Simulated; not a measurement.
Results of a calculation; reference values are marked as such.
Species: the arsenic ion As2+. Configuration: [Ar] 3d10 4s2 4p1. Code: a radial shooting solver on a logarithmic mesh with Libxc functionals. Model: scalar-relativistic Kohn-Sham, exchange-only r2SCAN, spin-unpolarised, spherical densities, finite nucleus; meta-GGA in the generalised Kohn-Sham scheme; Fermi nuclear charge, rms radius 4.0968 fm.

Radial electron density D(r) = 4 pi r^2 rho(r):

| r (bohr) | D(r) (e/bohr) |
|---|---|
| 0.004821 | 5.943 |
| 0.00643 | 9.348 |
| 0.008508 | 14.04 |
| 0.01135 | 20.37 |
| 0.01514 | 27.81 |
| 0.02019 | 35.04 |
| 0.02692 | 39.88 |
| 0.03591 | 40.28 |
| 0.0479 | 36.54 |
| 0.06388 | 33.06 |
| 0.0852 | 35.71 |
| 0.1136 | 44.01 |
| 0.1504 | 47.58 |
| 0.2005 | 38.71 |
| 0.2675 | 26.42 |
| 0.3567 | 25.74 |
| 0.4758 | 30.84 |
| 0.6346 | 26.09 |
| 0.8464 | 14.12 |
| 1.129 | 5.850 |
| 1.506 | 2.994 |
| 2.008 | 1.815 |
| 2.679 | 0.7564 |
| 3.544 | 0.1719 |
| 4.727 | 0.01701 |
| 6.305 | 0.0006473 |

D(r) has 3 maxima, at r = 0.0318, 0.143, 0.495 bohr, and minima at 0.0670, 0.311 bohr, inside which lie 2.08, 10.98 electrons.

Run time: the calculation behind this took 0.06 s (wall time) on one thread (processor not recorded).
